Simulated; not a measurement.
Program: an electronic-structure code. Geometries: PBE0-D4/def2-TZVP. ΔE: electronic, gas phase. CBS: MP2 limit from def2 TZ/QZ plus the TZ coupled-cluster correction, frozen cores. This one scheme is used for every species. Functionals use def2-TZVPP. def2 core potentials past Kr. For Te outer-core shells are correlated without core-valence functions, which leaves a few kJ/mol of doubt a bond. One conformer a species, not always the lowest.

Reaction (ligand exchange at the Si–N bond): `BN[Si](C)(O)F` + H₂Te → `C[Si](O)(F)[TeH]` + `BN`

```csv
level,ΔE (kJ/mol)
PBE-D4,-11.5
B2PLYP,3.7
r2SCAN,-0.8
MP2/CBS(def2),-6.6
```

What does CCSD(T)/CBS give? (An estimate is asked.)

Computed: +1.7 kJ/mol. The listed levels differ from it by -13.2, 2.0, -2.5, -8.3 kJ/mol.

Largest T1 diagnostic among the species: 0.012.

From PBE to PBE0 (25 % exact exchange), in def2-TZVPP and without D4, ΔE moves by +6.0 kJ/mol. In def2-TZVPP, CCSD(T) changes the Hartree–Fock value by −9.5 kJ/mol (the triples alone add −2.8 kJ/mol) and MP2 changes it by −17.8 kJ/mol.

CCSD(T)/CBS has its own doubt, a few kJ/mol and more with outer-core shells, so smaller differences from it don't rank the levels.

Wall times of runs on species here: PBE0-D4/def2-TZVP relaxation (4 runs), 1.4 to 36 s each. They ran on 2 to 4 threads of AMD EPYC 7R13 or AMD EPYC 9R14 (where recorded), plus one NVIDIA H100 GPU for one of the runs. Some shared hosts and GPUs; development build.
